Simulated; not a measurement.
Input (B2PLYP/def2-TZVPD):

Input:
```yaml
crystal:
  periodic: [false, false, false]
  atoms:
    - {symbol: As, position_ang: [-0.01946706, -0.02930590, 0.05119338]}
    - {symbol: H, position_ang: [-0.57983965, 1.11526124, -0.82569952]}
    - {symbol: H, position_ang: [1.22225249, -0.14816670, -0.86368213]}
basis:
  gaussian:
    orbitals: def2-TZVPD
hamiltonian:
  xc: {name: B2PLYP}
total_charge: -1
magnetization: {spin_polarized: false}
correlation: {electrons: outside_noble_gas}
```

End of the output:

```
WARN dft: RAYON_NUM_THREADS=1 ignored (pool sized by the plan → 1); use --threads N
Functional definition: B2PLYP
integrals: 0.02 GiB planned
495 factors; integrals over basis functions are off by at most 5.7e-4 eV
mean field: 0.17 GiB planned
mean field evaluation 1: about -60860.6726 eV, gradient 1.6e1 eV
mean field evaluation 2: about -60860.6870 eV, gradient 1.6e1 eV
mean field evaluation 4: about -60860.9952 eV, gradient 6.0e-1 eV
mean field evaluation 8: about -60860.9984 eV, gradient 1.4e-2 eV
mean field evaluation 16: about -60860.9984 eV, gradient 3.4e-6 eV
mean field -60860.99836295 eV, -2236.6004367721 hartree, gradient 3.4e-6 eV, S^2 0.000000; 0 other end points of the search recorded, 0 dependent functions left out
14 core orbitals not correlated
reference -60860.99848855 eV, -2236.6004413879 hartree; 4, 4 occupied and 54, 54 virtual orbitals, 495 factors
second order -5.25051964 eV of doubles, -0.00000000 eV of singles
Total energy: -60862.41612886 eV, -2236.6525387081 hartree
```
